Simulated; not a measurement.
All-electron atom: Md XLII in [Kr] 4d10 4f14. Method: scalar-relativistic Kohn-Sham, PBE, spin-polarised, spherical densities, finite nucleus; Fermi nuclear charge, rms radius 5.89 fm (estimated from 0.836 A^(1/3) + 0.57 fm); computed with a radial shooting solver on a logarithmic mesh with Libxc functionals.

Normalised radial functions P(r) = r R(r), r in bohr:

| r | 4s | 4f |
|---|---|---|
| 0.000803 | 0.3551 | 0.0000 |
| 0.001021 | 0.4063 | 0.0000 |
| 0.001298 | 0.4607 | 0.0000 |
| 0.00165 | 0.5162 | 0.0000 |
| 0.002114 | 0.5714 | 0.0000 |
| 0.002688 | 0.6173 | 0.0000 |
| 0.003417 | 0.6484 | 0.0000 |
| 0.004343 | 0.6543 | 0.0000 |
| 0.005521 | 0.6221 | 0.0001 |
| 0.007019 | 0.5368 | 0.0002 |
| 0.008923 | 0.3840 | 0.0005 |
| 0.01134 | 0.1551 | 0.0011 |
| 0.01442 | -0.1445 | 0.0026 |
| 0.01833 | -0.4829 | 0.0060 |
| 0.02349 | -0.7998 | 0.0138 |
| 0.02986 | -0.9621 | 0.0303 |
| 0.03796 | -0.8542 | 0.0643 |
| 0.04826 | -0.3952 | 0.1307 |
| 0.06135 | 0.3515 | 0.2523 |
| 0.07799 | 1.0994 | 0.4569 |
| 0.09915 | 1.3875 | 0.7656 |
| 0.126 | 0.8460 | 1.1685 |
| 0.1602 | -0.4250 | 1.5962 |
| 0.2037 | -1.7411 | 1.9140 |
| 0.259 | -2.2967 | 1.9692 |
| 0.3318 | -1.8561 | 1.6773 |
| 0.4218 | -0.9958 | 1.1511 |
| 0.5363 | -0.3441 | 0.6012 |
| 0.6817 | -0.0709 | 0.2211 |
| 0.8667 | -0.0077 | 0.0514 |

4s: eigenvalue -3356.5 eV, 3 radial nodes at r = 0.0129, 0.0552, 0.149 bohr, <r> = 0.272 bohr, 90 % of the charge inside 0.387 bohr. 4f: eigenvalue -1966.4 eV, 0 radial nodes, <r> = 0.286 bohr, 90 % of the charge inside 0.433 bohr.

Time and hardware: the calculation behind this took 0.19 s of wall time on one thread (processor not recorded).
